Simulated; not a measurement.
A nudged elastic band was laid between two geometries of Cl2H2OSi + H2 (8 atoms, charge 0, multiplicity 1).

Method: RKS revPBE-D4/def2-SVP.

* movable images: 7
* climbing image: yes
* spring: 5.0 eV/Å²
* optimiser: quadratic models (default)
* start path: through a guess of the saddle point
* force threshold: 0.05 eV/Å
* iteration limit: 60
* end points: relaxed

Image 0:

```xyz
8
Properties=species:S:1:pos:R:3
Si -0.522 0.451 -1.013
O 0.792 1.000 -0.161
Cl -0.015 -1.115 -2.278
Cl -1.998 -0.250 0.277
H -1.040 1.597 -1.805
H 0.441 -0.947 2.134
H 1.150 -1.104 2.378
H 1.191 0.370 0.468
```

Image 8:

```xyz
8
Properties=species:S:1:pos:R:3
Si -0.154 -0.381 -0.906
O 0.778 0.958 1.311
Cl -0.744 -1.348 -2.666
Cl -1.679 -0.759 0.488
H -0.097 1.071 -1.233
H -0.101 1.300 1.569
H 1.113 -1.045 -0.486
H 0.884 0.204 1.923
```

Q: Which bonds break or form, and what moves?

A: Bonds broken: Si1–O2, H6–H7. Bonds formed: Si1–H7, O2–H6. Cl2H2OSi + H2 becomes Cl2H2Si + H2O.

Q: Give the energies along the band, and the barrier.

A: The run converged. The highest image is number 4 of 0 to 8, 205.1 kJ/mol above the first end and 139.7 kJ/mol above the last; the last end lies 65.4 kJ/mol above the first. Neighbouring images differ by up to 1.7 eV, so the band resolves the path poorly. A vibrational analysis at the climbing image gives one clearly imaginary mode, 1198i cm⁻¹: a first-order saddle point. The orbitals stay closed-shell, which can raise the energy where a bond breaks towards radicals; this wasn't checked here.

| image | path coordinate (Å) | energy (kJ/mol) | Si1–O2 (Å) | H6–H7 (Å) | Si1–H7 (Å) |
| --- | --- | --- | --- | --- | --- |
| 0 | 0.00 | 0.0 | 1.66 | 0.77 | 4.09 |
| 1 | 1.10 | 0.4 | 1.66 | 0.77 | 3.66 |
| 2 | 2.21 | 6.3 | 1.66 | 0.76 | 3.13 |
| 3 | 3.31 | 44.5 | 1.68 | 0.77 | 2.62 |
| 4 | 4.42 | 205.1 | 1.91 | 1.08 | 1.73 |
| 5 | 5.69 | 93.8 | 2.51 | 1.92 | 1.50 |
| 6 | 6.96 | 74.6 | 2.73 | 2.55 | 1.49 |
| 7 | 8.24 | 68.1 | 2.77 | 2.96 | 1.49 |
| 8 | 9.51 | 65.4 | 2.75 | 3.35 | 1.49 |

Q: What is the geometry of the highest image?

A: 
```xyz
8
Properties=species:S:1:pos:R:3
Si -0.342 -0.111 -0.463
O 1.099 0.679 0.504
Cl -0.225 -1.687 -1.848
Cl -2.145 0.108 0.575
H -0.396 1.035 -1.427
H 0.813 -0.358 1.014
H 0.237 -1.224 0.724
H 0.959 1.557 0.921
```

The run took 5 min on 2 threads of Arm Neoverse V1, with other jobs on the host, peak memory 0.13 GiB.
